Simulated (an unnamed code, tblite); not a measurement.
Removing and adding an electron: RuCp2 (C10H10Ru). Charge 0, multiplicity 1. Geometry: PBE-D4/def2-SVP. The unnamed code, gas phase; energy differences of separate SCF runs; the oxidised species was run as a doublet alone; the reduced species was run as a doublet alone.

```xyz
21

Ru    0.000    0.000    0.000
C     0.219   -0.629   -2.077
C    -1.002   -1.175   -1.539
C    -0.657   -2.033   -0.433
C     0.777   -2.017   -0.288
C     1.318   -1.149   -1.303
H     0.298    0.053   -2.932
H    -2.015   -0.982   -1.914
H    -1.362   -2.608    0.181
H     1.355   -2.577    0.457
H     2.381   -0.933   -1.467
C     1.022    1.208    1.501
C    -0.164    0.630    2.081
C    -1.304    1.117    1.344
C    -0.822    1.996    0.309
C     0.615    2.052    0.405
H     2.051    1.045    1.841
H    -0.196   -0.051    2.941
H    -2.354    0.871    1.545
H    -1.441    2.537   -0.417
H     1.282    2.644   -0.234
```

In the def2 sets Ru takes a core potential; there is no spin–orbit coupling. The xTB rows come from tblite. HOMO above LUMO, or a gap near zero within one spin, warns that the state may not be the lowest or that an electron is smeared out.

(1) Estimate orbital energies and vertical ionisation energies and electron affinities at: GFN1-xTB; GFN2-xTB; PBE-D4/def2-TZVP; r2SCAN-D4/def2-TZVP; PBE0-D4/def2-TZVP.

## Answers

(1) 
```csv
level,−HOMO (eV),vertical IE (eV),−LUMO (eV),vertical EA (eV),HOMO–LUMO gap (eV),IE − EA (eV),remarks
GFN1-xTB,9.79,12.82,7.07,4.37,2.72,8.45,–
GFN2-xTB,8.54,11.62,6.09,3.31,2.45,8.30,–
PBE-D4/def2-TZVP,4.64,7.37,0.72,-1.51,3.92,8.88,"HOMO above zero (-1 doublet), gap within one spin near zero (-1 doublet)"
r2SCAN-D4/def2-TZVP,4.83,7.28,0.49,-1.71,4.34,8.99,HOMO above zero (-1 doublet)
PBE0-D4/def2-TZVP,5.97,7.31,-0.42,-1.68,6.40,8.99,HOMO above zero (-1 doublet)
```

   A HOMO above zero means that the electron is unbound at that level or that self-interaction error raises the level; the energy of removing that electron tells which. Raw xTB energy differences between charge states are shifted by several eV; the methods need an empirical correction for them. Sets without diffuse functions give affinities that are too small. A negative affinity means that the extra electron isn't bound; its size then hangs on the basis.

Wall times with 21 atoms in the input: PBE-D4/def2-TZVP single point in the unnamed code (3 runs), 9.5 to 71 s each on 4 threads; r2SCAN-D4/def2-TZVP single point in the unnamed code (3 runs), 14 s to 1.9 min each on 4 threads; PBE0-D4/def2-TZVP single point in the unnamed code (3 runs), 13 s to 9 min each on 4 threads. They ran on Intel Xeon Platinum 8488C. Each time covers all that its run computed. The hosts were shared, so the times are rough. The unnamed code was a development build.
